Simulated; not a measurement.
At III, configuration [Hg] 6p3. All-electron calculation, scalar-relativistic Kohn-Sham, LDA (Slater exchange, Perdew-Wang correlation), spin-polarised, spherical densities, point nucleus; open shells are filled with parallel spins first (spin-orbit coupling, left out, can overturn this in heavy ions). Program: a radial shooting solver on a logarithmic mesh with Libxc functionals.

Radial electron density D(r) = 4 pi r^2 rho(r):

r (bohr)  D(r) (e/bohr)   spin D(r)
0.001076          16.42  -0.0000743
0.001253          20.22  -0.0000883
0.001459          24.76   -0.000103
0.001685          29.84   -0.000117
0.001961          36.10   -0.000128
0.002283          43.33   -0.000133
0.002658          51.53   -0.000123
0.00307           60.15  -0.0000907
0.003574          69.97  -0.0000153
0.004161          80.26    0.000130
0.004844          90.58    0.000385
0.005594          99.87    0.000784
0.006512          108.5     0.00145
0.007581          115.1     0.00250
0.008826          119.0     0.00408
0.01019           119.9     0.00624
0.01187           118.0     0.00944
0.01381           113.9      0.0138
0.01608           109.2      0.0193
0.01872           106.2      0.0260
0.02162           107.2      0.0329
0.02517           113.9      0.0396
0.0293            126.4      0.0440
0.03411           142.2      0.0439
0.0394            155.6      0.0378
0.04586           162.8      0.0248
0.05339           159.5     0.00821
0.06216           147.4    -0.00482
0.07178           134.4    -0.00517
0.08357           128.0      0.0131
0.09729           133.8      0.0461
0.1133            146.9      0.0746
0.1308            154.0      0.0758
0.1523            145.0      0.0431
0.1773            120.9     0.00326
0.2064            97.14     0.00546
0.2383            89.20      0.0643
0.2775            96.74       0.139
0.323             105.5       0.143
0.376             99.78      0.0604
0.4378            78.88    -0.00521
0.5056            55.91      0.0617
0.5886            39.23       0.253
0.6852            32.07       0.388
0.7977            28.98       0.299
0.9212            25.14      0.0687
1.072             19.31     -0.0562
1.248             13.42       0.186
1.453             8.993       0.774
1.679             6.299        1.39
1.954             4.446        1.77
2.275             3.047        1.71
2.648             1.887        1.30
3.058             1.038       0.809
3.561            0.4550       0.387
4.145            0.1576       0.142
4.826           0.04153      0.0390
5.573          0.008803     0.00848
6.488          0.001211     0.00119
7.553         0.0001109    0.000110

D(r) has 4 maxima, at r = 0.00995, 0.0474, 0.132, 0.334 bohr, and minima at 0.0195, 0.0842, 0.236 bohr, inside which lie 1.86, 10.98, 30.06 electrons.

Timing: the run behind this took 0.52 s of wall time on one thread (processor not recorded).
